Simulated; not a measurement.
Hs VI, configuration [Rn] 5f14 6d3 (the NIST ground configuration). Calculated with a radial shooting solver on a logarithmic mesh with Libxc functionals: Dirac Kohn-Sham, PBE, spin-unpolarised, spherical densities, point nucleus; open shells fill j = l - 1/2 first.

X-ray form factor f0, the Fourier transform of the density (f0(0) = 103):

| sin(theta)/lambda (1/angstrom) | f0 (electrons) |
|---|---|
| 0.05 | 102.218 |
| 0.1 | 99.978 |
| 0.15 | 96.567 |
| 0.2 | 92.365 |
| 0.25 | 87.750 |
| 0.3 | 83.031 |
| 0.4 | 74.075 |
| 0.5 | 66.319 |
| 0.6 | 59.837 |
| 0.8 | 49.920 |
| 1 | 42.808 |
| 1.25 | 36.318 |
| 1.5 | 31.316 |
| 2 | 23.485 |

Time and hardware: the calculation behind this took 0.22 s of wall time on one thread of Arm Neoverse V2. The host was shared with other jobs, which can slow a run.
